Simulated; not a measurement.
The same path of CH$_{6}$ClNOSi (11 atoms, charge 0, multiplicity 1) was run twice with different band settings. Lost on the way: C3–H10. Made: O4–H10.

These are results of an electronic-structure code, RKS B3LYP-D4/cc-pVDZ, not measurements.

Relaxed end points:

```xyz
11
Properties=species:S:1:pos:R:3
N -1.399 -0.248 -0.484
Si 0.303 -0.085 -0.925
C 1.023 0.176 0.830
O 0.418 -0.672 1.721
Cl 0.600 2.004 1.219
H -1.894 0.625 -0.298
H -1.979 -0.831 -1.084
H 0.718 -1.410 -1.482
H 0.670 1.020 -1.857
H 2.109 0.146 0.977
H -0.505 -0.782 1.403
```

```xyz
11
Properties=species:S:1:pos:R:3
N -1.217 -0.265 -0.279
Si 0.379 -0.012 -1.113
C 1.525 0.327 0.394
O 0.673 -0.663 1.414
Cl 0.817 2.020 0.942
H -1.751 0.593 -0.134
H -1.842 -0.965 -0.680
H 0.659 -1.329 -1.766
H 0.374 1.085 -2.121
H 0.760 -0.250 2.291
H -0.311 -0.597 1.074
```

Common settings: movable images 7; climbing image yes; spring 5.0 eV/Å²; optimiser quadratic models (default); start path through a guess of the saddle point; iteration limit 60; end points relaxed.

| run | force threshold |
| --- | --- |
| 1 | 0.05 eV/Å |
| 2 | 0.5 eV/Å |

Problem. What does each run give, and how far can it be trusted?

Solution. Run 1: converged after 29 iterations, highest image 3.567 eV above the first end. Neighbouring images differ by up to 2.3 eV, so the band resolves the path poorly. A vibrational analysis at the climbing image gives one clearly imaginary mode, 1031i cm⁻¹: a first-order saddle point.
Run 2: converged after 19 iterations, highest image 3.539 eV above the first end. The threshold of 0.5 eV/Å is loose, so the images may lie well off the minimum-energy path. Neighbouring images differ by up to 1.9 eV, so the band resolves the path poorly. The order of the stationary point at the top wasn't checked.
The orbitals stay closed-shell, which can raise the energy where a bond breaks towards radicals; this wasn't checked here.

Wall time of the runs: B3LYP-D4/cc-pVDZ relaxation (2 runs, 11 atoms), 37 to 39 s each; B3LYP-D4/cc-pVDZ vibrational analysis, 85 s; B3LYP-D4/cc-pVDZ path search (2 runs, 11 atoms), 4 to 6 min each. They ran on 2 threads of Intel Xeon 6975P-C (Granite Rapids). Launch command: `dft run input.yaml --threads 2 --pin off --max-ram 3072MiB --backend cpu --events-out ev --progress --plain --runs-dir out`. The times give a sense of scale, and aren't a controlled comparison. The hosts were shared with other jobs. The program was a development build.
